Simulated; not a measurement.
AlO3H3. Total charge 0; singlet. Geometry relaxed at PBE0-D4/def2-TZVP.

Cartesian coordinates in Å:
```
Al -0.001 0.000 0.000
O 0.630 -1.151 1.063
O -1.255 -0.418 -1.050
O 0.624 1.570 -0.011
H -1.639 0.202 -1.668
H 0.308 -2.050 1.101
H 1.334 1.846 0.565
```

The structure comes from a short search, and lower isomers may exist.

Task: Estimate the harmonic wavenumbers at RKS PBE0-D4/def2-TZVP (unscaled). Is this a minimum?

Result: 223, 223, 284, 323, 352, 353, 636, 650, 651, 714, 946, 946, 3966, 3966, 3967 cm⁻¹. Yes, no mode is imaginary beyond noise. Zero-point energy 108.9 kJ/mol. It took 38 s on 4 threads of Arm Neoverse V2 on a shared host.
